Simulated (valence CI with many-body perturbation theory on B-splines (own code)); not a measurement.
## Ts110+: electric-dipole lines

Method: relativistic CI+MBPT: five valence electrons over a frozen Dirac-Fock core [He], radial functions for each j: 9 s, 9 p, 8 d, 6 f, 3 g, 1 h, with the one-electron correlation potential Σ1 (screened to all orders), the two-electron term Σ2, the three-electron term Σ3, Breit, model QED; selected single and double excitations, second order for the rest (own B-spline code, finite nucleus).

The last digits are not significant, and no measured levels were compared; by estimate large intervals hold to a few tenths of a per cent, small ones and those within an open d or f shell to about a per cent. Among the levels kept, up to 970 cm⁻¹ of a level comes from second order outside the variational space, and about a tenth of that is noise between levels of different J, which matters for small intervals. The start configuration was taken from a lighter ion of the sequence.

Lines 201 to 232 of 232 in falling wavelength, among levels below 2757.9 Ry, chosen from the strongest by gf and those to the six lowest levels. Wavelengths and rates use the calculated energies. Electric multipoles are in the length gauge, E1 and E2 with the static RPA response of the core. Weak lines are less certain than strong ones. Lines between different terms over intervals too small for the method are left out, as are lines whose strength nearly cancels. The highest levels of a list are the least certain.

Levels are named by their leading jj configuration (3d3/2^4 stands for four electrons in 3d with j = 3/2), which in mixed levels can hold well under half, so a name can repeat and another be missing. Letters in brackets count levels of one name in rising energy.

```tsv
λ vac (Å)	Upper	Lower	A (s⁻¹)	S (a.u.) with core polarisation	S without
0.6055	(2s 2p1/2^2 2p3/2 3s) J=3/2 [b]	(2s 2p1/2^2 2p3/2^2) J=5/2	1.06e+14	4.65e-05	4.65e-05
0.5949	(2s 2p1/2^2 2p3/2 3p1/2) J=3/2 [a]	(2s^2 2p1/2 2p3/2^2) J=1/2	3.34e+11	1.39e-07	1.39e-07
0.5916	(2s 2p1/2^2 2p3/2 3p1/2) J=5/2	(2s^2 2p1/2 2p3/2^2) J=5/2	1.29e+12	7.91e-07	7.91e-07
0.5914	(2s 2p1/2^2 2p3/2 3p1/2) J=5/2	(2s^2 2p1/2 2p3/2^2) J=3/2	1.36e+11	8.36e-08	8.35e-08
0.5913	(2s 2p1/2^2 2p3/2 3p1/2) J=3/2 [a]	(2s^2 2p1/2 2p3/2^2) J=5/2	8.23e+10	3.36e-08	3.36e-08
0.5911	(2s 2p1/2^2 2p3/2 3p1/2) J=3/2 [a]	(2s^2 2p1/2 2p3/2^2) J=3/2	5.15e+12	2.10e-06	2.10e-06
0.5900	(2s 2p1/2^2 2p3/2 3p1/2) J=1/2	(2s^2 2p1/2 2p3/2^2) J=1/2	4.88e+11	9.90e-08	9.90e-08
0.5900	(2s 2p1/2^2 2p3/2 3p1/2) J=3/2 [b]	(2s^2 2p1/2 2p3/2^2) J=1/2	1.46e+12	5.93e-07	5.92e-07
0.5864	(2s 2p1/2^2 2p3/2 3p1/2) J=3/2 [b]	(2s^2 2p1/2 2p3/2^2) J=5/2	2.26e+12	9.00e-07	9.00e-07
0.5863	(2s 2p1/2^2 2p3/2 3p1/2) J=1/2	(2s^2 2p1/2 2p3/2^2) J=3/2	1.61e+12	3.19e-07	3.19e-07
0.5862	(2s 2p1/2^2 2p3/2 3p1/2) J=3/2 [b]	(2s^2 2p1/2 2p3/2^2) J=3/2	1.67e+12	6.64e-07	6.63e-07
0.5760	(2s^2 2p1/2^2 5p1/2) J=1/2	(2s 2p1/2^2 2p3/2^2) J=1/2	1.53e+10	2.88e-09	2.89e-09
0.5604	(2s^2 2p1/2^2 5s) J=1/2	(2s^2 2p1/2 2p3/2^2) J=1/2	4.95e+08	8.60e-11	8.58e-11
0.5570	(2s^2 2p1/2^2 5s) J=1/2	(2s^2 2p1/2 2p3/2^2) J=3/2	5.06e+09	8.63e-10	8.63e-10
0.4998	(2s^2 2p1/2^2 3d3/2) J=3/2	(2s^2 2p1/2^2 2p3/2) J=3/2	1.68e+15	4.13e-04	4.13e-04
0.4843	(2s^2 2p1/2^2 3d5/2) J=5/2	(2s^2 2p1/2^2 2p3/2) J=3/2	9.83e+15	3.31e-03	3.31e-03
0.4214	(2s 2p1/2 2p3/2^3) J=3/2 [a]	(2s^2 2p1/2^2 2p3/2) J=3/2	3.01e+11	4.45e-08	4.45e-08
0.4210	(2s 2p1/2 2p3/2^3) J=5/2	(2s^2 2p1/2^2 2p3/2) J=3/2	2.44e+10	5.38e-09	5.39e-09
0.4186	(2s 2p1/2 2p3/2^3) J=3/2 [b]	(2s^2 2p1/2^2 2p3/2) J=3/2	7.11e+11	1.03e-07	1.03e-07
0.4185	(2s 2p1/2 2p3/2^3) J=1/2	(2s^2 2p1/2^2 2p3/2) J=3/2	1.20e+12	8.72e-08	8.73e-08
0.3915	(2s^2 2p1/2^2 4s) J=1/2	(2s^2 2p1/2^2 2p3/2) J=3/2	9.08e+14	5.38e-05	5.38e-05
0.3698	(2s^2 2p1/2^2 4d3/2) J=3/2	(2s^2 2p1/2^2 2p3/2) J=3/2	5.08e+14	5.08e-05	5.08e-05
0.3661	(2s^2 2p1/2^2 4d5/2) J=5/2	(2s^2 2p1/2^2 2p3/2) J=3/2	3.26e+15	4.74e-04	4.74e-04
0.3574	(2s^2 2p1/2 2p3/2 3s) J=3/2 [a]	(2s^2 2p1/2^2 2p3/2) J=3/2	1.63e+14	1.47e-05	1.46e-05
0.3573	(2s^2 2p1/2 2p3/2 3s) J=5/2	(2s^2 2p1/2^2 2p3/2) J=3/2	3.56e+14	4.81e-05	4.80e-05
0.3572	(2s^2 2p1/2 2p3/2 3s) J=1/2	(2s^2 2p1/2^2 2p3/2) J=3/2	3.77e+14	1.70e-05	1.69e-05
0.3571	(2s^2 2p1/2 2p3/2 3s) J=3/2 [b]	(2s^2 2p1/2^2 2p3/2) J=3/2	2.28e+14	2.05e-05	2.05e-05
0.3508	(2s 2p1/2^2 2p3/2 3p1/2) J=5/2	(2s^2 2p1/2^2 2p3/2) J=3/2	4.98e+15	6.37e-04	6.37e-04
0.3507	(2s 2p1/2^2 2p3/2 3p1/2) J=3/2 [a]	(2s^2 2p1/2^2 2p3/2) J=3/2	2.01e+15	1.72e-04	1.71e-04
0.3490	(2s 2p1/2^2 2p3/2 3p1/2) J=1/2	(2s^2 2p1/2^2 2p3/2) J=3/2	4.96e+15	2.08e-04	2.08e-04
0.3489	(2s 2p1/2^2 2p3/2 3p1/2) J=3/2 [b]	(2s^2 2p1/2^2 2p3/2) J=3/2	2.96e+15	2.48e-04	2.48e-04
0.3384	(2s^2 2p1/2^2 5s) J=1/2	(2s^2 2p1/2^2 2p3/2) J=3/2	3.97e+14	1.52e-05	1.52e-05
```

The calculation behind this took 3.6 min on one thread of AMD EPYC 7R43 (Zen 3). The host was shared with other jobs, which can slow a run.
